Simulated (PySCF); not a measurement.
Below is a simulated gas-phase C 1s photoelectron spectrum of `CC#C[SiH3]`.

Every computed line was given a Gaussian of 0.7 eV full width at half maximum and an area set by the number of equivalent atoms; the highest printed point is 100. Method: delta-SCF UKS SCAN, pcX-2 on the ionised atom, pcseg-1 elsewhere, spin-free X2C in PySCF.

binding energy (eV), intensity and a bar:
```
    288.7          0 
    288.8          1 
    288.9          3 #
    289.0          7 ##
    289.1         15 ####
    289.2         27 ########
    289.3         44 #############
    289.4         64 ###################
    289.5         82 #########################
    289.6         95 #############################
    289.7        100 ##############################
    289.8         96 #############################
    289.9         88 ###########################
    290.0         82 ########################
    290.1         80 ########################
    290.2         85 ##########################
    290.3         94 ############################
    290.4        100 ##############################
    290.5         98 #############################
    290.6         88 ##########################
    290.7         71 #####################
    290.8         52 ###############
    290.9         34 ##########
    291.0         23 #######
    291.1         18 #####
    291.2         21 ######
    291.3         31 #########
    291.4         47 ##############
    291.5         67 ####################
    291.6         84 #########################
    291.7         95 ############################
    291.8         96 #############################
    291.9         86 ##########################
    292.0         70 #####################
    292.1         50 ###############
    292.2         32 ##########
    292.3         18 #####
    292.4          9 ###
    292.5          4 #
    292.6          2 
    292.7          1 
    292.8          0
```

Count the maxima, the lines and the sites behind this envelope.

The curve has 3 maxima (at 289.7, 290.4 and 291.8 eV). Under it lie 3 lines from 3 inequivalent carbon sites.

Decompose the envelope and assign each component. Numbering: `[CH3:1][C:2]#[C:3][SiH3:4]`.

| position (eV) | relative area | line | atoms | environment |
| --- | --- | --- | --- | --- |
| 289.67 | 1 | C 1s | C3 | alkyne carbon |
| 290.46 | 1 | C 1s | C2 | alkyne carbon |
| 291.76 | 1 | C 1s | C1 | propargylic carbon |

What are the centre and the root-mean-square width of the whole band?

The area-weighted mean of the lines is 290.63 eV. Their own spread about it is 0.86 eV (rms) and each Gaussian has σ = 0.7/2.355 = 0.30 eV; the variances add, which gives 0.91 eV.

The listed C 1s values span 2.09 eV, from C3 (bonded to C (triple bond) and Si) to C1 (bonded to C and 3 H).

The curve has no shake-up lines and no vibrational structure. The unrestricted hole states depart most from a pure doublet (⟨S²⟩ = 0.75; over 0.85 named) for C 1s of C2 (0.87), which makes this value less certain. Isolated species at its PBE0-D3(BJ)/def2-SVP geometry, gas phase.

The run took 22 s wall on an x86-64 server with one thread, shared host.
